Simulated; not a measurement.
The lead ion Pb9+, configuration [Kr] 4d10 4f14 5s2 5p5 5d6 (not the ground configuration).

Method: scalar-relativistic Kohn-Sham, LDA (Slater exchange, Perdew-Wang correlation), spin-polarised, spherical densities, finite nucleus; open shells are filled with parallel spins first (spin-orbit coupling, left out, can overturn this in heavy ions); Fermi nuclear charge, rms radius 5.5012 fm; computed with a radial shooting solver on a logarithmic mesh with Libxc functionals.

Energy parts (hartree):
total: -20839.5740
kinetic: 23533.4721
electron-nucleus: -51630.3383
Hartree: 7627.1706
exchange-correlation: -369.8784

Orbitals (lengths in bohr, moments of r in powers of bohr):
| orbital | occ. | eigenvalue (hartree) | <1/r> | <r^4> |
|---|---|---|---|---|
| 1s up | 1 | -3239.692 | 101.2 | 3.545e-07 |
| 1s down | 1 | -3239.685 | 101.2 | 3.545e-07 |
| 2s up | 1 | -584.1085 | 23.77 | 0.00005114 |
| 2s down | 1 | -584.0846 | 23.77 | 0.00005114 |
| 2p up | 3 | -502.2575 | 20.90 | 0.00004237 |
| 2p down | 3 | -502.2350 | 20.90 | 0.00004237 |
| 3s up | 1 | -144.3563 | 8.811 | 0.001835 |
| 3s down | 1 | -144.3409 | 8.811 | 0.001835 |
| 3p up | 3 | -120.8734 | 7.977 | 0.002045 |
| 3p down | 3 | -120.8570 | 7.977 | 0.002045 |
| 3d up | 5 | -96.82293 | 7.489 | 0.001568 |
| 3d down | 5 | -96.80234 | 7.489 | 0.001568 |
| 4s up | 1 | -36.85074 | 3.800 | 0.04003 |
| 4s down | 1 | -36.82209 | 3.800 | 0.03998 |
| 4p up | 3 | -29.14284 | 3.416 | 0.05370 |
| 4p down | 3 | -29.11321 | 3.417 | 0.05355 |
| 4d up | 5 | -20.20201 | 3.073 | 0.07185 |
| 4d down | 5 | -20.16731 | 3.075 | 0.07135 |
| 4f up | 7 | -10.31713 | 2.686 | 0.1129 |
| 4f down | 7 | -10.27453 | 2.693 | 0.1102 |
| 5s up | 1 | -10.57078 | 1.636 | 0.8527 |
| 5s down | 1 | -10.41879 | 1.645 | 0.8444 |
| 5p up | 3 | -8.32669 | 1.431 | 1.361 |
| 5p down | 2 | -8.15902 | 1.436 | 1.360 |
| 5d up | 5 | -5.68090 | 1.174 | 2.840 |
| 5d down | 1 | -5.51069 | 1.171 | 2.921 |

The highest occupied level is 5d down at -149.95 eV. The spin density at the nucleus is -37.49 e/bohr^3 (1s -4.05, 2s -3.90, 3s 0.21, 4s 2.45, 5s -32.19). The electron density at the nucleus is 2.943e+06 e/bohr^3 (large components only). Spin moment in Bohr magnetons: 5. The density falls to 0.001 e/bohr^3 at r = 2.47 bohr. Summed over all electrons, <r^2> = 22.42 bohr^2, which gives a Langevin (diamagnetic) susceptibility term of -17.8 x 10^-6 cm^3/mol.

Timing: the run behind this took 0.44 s of wall time on one thread (processor not recorded).
